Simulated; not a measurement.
Species: AsH (charge 0, triplet). 
Geometry from a B3LYP-D3(BJ)/def2-TZVP optimisation:
```
As
H 1 1.5355
```
Charge 0, spin multiplicity 3.

Basis-set convergence of Hartree-Fock and MP2 correlation energies (hartree) with the program. Correlated levels leave the core frozen; radicals and triplets are spin-unrestricted; no spin-orbit term is included. The frozen core is the preceding noble-gas configuration, with the filled d and f shells of earlier blocks. No relativistic terms.

```tsv
basis	functions	E(HF)	E(corr, MP2)
cc-pVDZ	32	-2234.73428	-0.07410
cc-pVTZ	57	-2234.80688	-0.09590
cc-pVQZ	98	-2234.80985	-0.10328
cc-pV5Z	159	-2234.81021	-0.10667
```

Task: Extrapolate the correlation energy of the two largest sets (X = 4 and 5) as X^-3.

Result: E(corr) = (125·(-0.10667) - 64·(-0.10328))/61 = -0.1102 Eh, an estimate of the basis-set limit. The largest set recovers 96.8 % of it.
